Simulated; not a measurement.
Task: All-electron atom: Ts in [Rn] 5f14 6d10 7s2 7p5 (a chosen configuration; the ground configuration is not known). Method: Dirac Kohn-Sham, HCTH/407, spin-unpolarised, spherical densities, point nucleus; open shells fill j = l - 1/2 first; computed with a radial shooting solver on a logarithmic mesh with Libxc functionals. Some entries of the table are withheld. Estimate them.

orbital  occ.  eigenvalue (hartree)  <r> (bohr)
1s1/2       2                   (1)    0.008830
2s1/2       2             -1676.784     0.03631
2p1/2       2             -1623.892     0.02788
2p3/2       4             -1102.923     0.04238
3s1/2       2             -453.9809     0.09745
3p1/2       2             -431.2148     0.09002
3p3/2       4             -303.9664      0.1159
3d3/2       4             -273.8822     0.09849
3d5/2       6             -253.7448      0.1052
4s1/2       2             -133.0286         (2)
4p1/2       2             -122.3681      0.2055
4p3/2       4             -85.51479      0.2522
4d3/2       4             -70.71757         (3)
4d5/2       6             -65.15982         (4)
4f5/2       6             -45.79079      0.2335
4f7/2       8             -44.12954      0.2390
5s1/2       2                   (5)      0.4116
5p1/2       2             -31.71244      0.4178
5p3/2       4             -20.78483      0.5069
5d3/2       4             -14.40224      0.5302
5d5/2       6             -12.93029      0.5550
6s1/2       2                   (6)      0.8170
6p1/2       2              -5.83799      0.8636
5f5/2       6              -5.27560      0.6186
5f7/2       8              -4.93739      0.6330
6p3/2       4              -3.27273       1.079
6d3/2       4              -1.25187       1.305
6d5/2       6              -1.02031       1.392
7s1/2       2              -0.90090       1.861
7p1/2       2                   (7)       2.193
7p3/2       3                   (8)       3.203

Result: 
(1) 1s1/2 eigenvalue (hartree): -8050.745
(2) 4s1/2 <r> (bohr): 0.2096
(3) 4d3/2 <r> (bohr): 0.2429
(4) 4d5/2 <r> (bohr): 0.2548
(5) 5s1/2 eigenvalue (hartree): -36.46169
(6) 6s1/2 eigenvalue (hartree): -7.63499
(7) 7p1/2 eigenvalue (hartree): -0.45824
(8) 7p3/2 eigenvalue (hartree): -0.16883

Timing: the calculation behind this took 0.26 s of wall time on one thread (processor not recorded).
